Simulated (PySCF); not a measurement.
Isomers of C4H14SSi2, mass 150.035 u with the commonest isotopes. The calculation used PBE0/pcSseg-1 in PySCF (dipole) on a GFN2-xTB geometry, gas phase. One conformer each, none proved a minimum here; rigid rotors.

Question: Order these by rotational constant C, largest first.
A. `[CH3:1][C@@H:2]([CH2:3][SH:4])[CH2:5][SiH2:6][SiH3:7]` with C1–C2–C3–S4 70°, C2–C3–S4–H -70°, C1–C2–C5–Si6 175°, C2–C5–Si6–Si7 -165°
B. `[CH3:1][C:2]([CH3:3])([CH3:4])[SiH2:5][S:6][SiH3:7]` with C2–Si5–S6–Si7 180°
C. `[CH3:1][SiH2:2][S:3][CH2:4][CH2:5][CH2:6][SiH3:7]` with C1–Si2–S3–C4 97°, Si2–S3–C4–C5 -66°, S3–C4–C5–C6 -57°, C4–C5–C6–Si7 -64°

Answer: B (647.6 MHz), C (623.2 MHz), A (552.7 MHz).

Question: Order these by rotational constant A, smallest first.
A. `[CH3:1][C:2]([CH3:3])([CH3:4])[SiH2:5][S:6][SiH3:7]` with C2–Si5–S6–Si7 180°
B. `[CH3:1][SiH2:2][S:3][CH2:4][CH2:5][CH2:6][SiH3:7]` with C1–Si2–S3–C4 97°, Si2–S3–C4–C5 -66°, S3–C4–C5–C6 -57°, C4–C5–C6–Si7 -64°
C. `[CH3:1][CH2:2][S:3][CH2:4][SiH2:5][CH2:6][SiH3:7]` with C1–C2–S3–C4 -102°, C2–S3–C4–Si5 65°, S3–C4–Si5–C6 165°, C4–Si5–C6–Si7 56°
D. `[CH3:1][C@@H:2]([CH2:3][SH:4])[CH2:5][SiH2:6][SiH3:7]` with C1–C2–C3–S4 70°, C2–C3–S4–H -70°, C1–C2–C5–Si6 175°, C2–C5–Si6–Si7 -165°

Answer: D (2331 MHz), B (2527 MHz), C (2760 MHz), A (3224 MHz).

Question: Order these by rotational constant B, largest first.
A. `[CH3:1][SiH2:2][S:3][CH2:4][CH2:5][CH2:6][SiH3:7]` with C1–Si2–S3–C4 97°, Si2–S3–C4–C5 -66°, S3–C4–C5–C6 -57°, C4–C5–C6–Si7 -64°
B. `[CH3:1][C@@H:2]([CH2:3][SH:4])[CH2:5][SiH2:6][SiH3:7]` with C1–C2–C3–S4 70°, C2–C3–S4–H -70°, C1–C2–C5–Si6 175°, C2–C5–Si6–Si7 -165°
C. `[CH3:1][CH2:2][S:3][SiH2:4][CH2:5][CH2:6][SiH3:7]` with C1–C2–S3–Si4 70°, C2–S3–Si4–C5 -100°, S3–Si4–C5–C6 -56°, Si4–C5–C6–Si7 178°
D. `[CH3:1][CH2:2][S:3][CH2:4][SiH2:5][CH2:6][SiH3:7]` with C1–C2–S3–C4 -102°, C2–S3–C4–Si5 65°, S3–C4–Si5–C6 165°, C4–Si5–C6–Si7 56°

Answer: A (681.0 MHz), B (620.4 MHz), C (598.3 MHz), D (574.0 MHz).

| SMILES | point group | Ia (u·Å²) | Ib (u·Å²) | Ic (u·Å²) | κ | μa (D) | μb (D) | μc (D) |
| --- | --- | --- | --- | --- | --- | --- | --- | --- |
| C[SiH2]SCCC[SiH3] | C1 | 200.01 | 742.14 | 810.96 | -0.94 | 0.54 | 1.50 | 1.47 |
| C[C@@H](CS)C[SiH2][SiH3] | C1 | 216.82 | 814.65 | 914.30 | -0.92 | 0.86 | 1.87 | 0.21 |
| CCSC[SiH2]C[SiH3] | C1 | 183.09 | 880.41 | 929.39 | -0.97 | 0.95 | 0.90 | 0.59 |
| CCS[SiH2]CC[SiH3] | C1 | 216.97 | 844.73 | 911.57 | -0.95 | 0.42 | 0.48 | 1.60 |
| CC(C)(C)[SiH2]S[SiH3] | Cs | 156.76 | 744.04 | 780.37 | -0.98 | 0.47 | 1.17 | 0.00 |

Cost: 5 timed runs behind this (PBE0/pcSseg-1 NMR shielding; inputs of 21 atoms) took 49 to 87 s of wall time each (median 66 s), on one thread of various Arm Neoverse and Intel Xeon processors. The hosts were shared, so the times are rough.
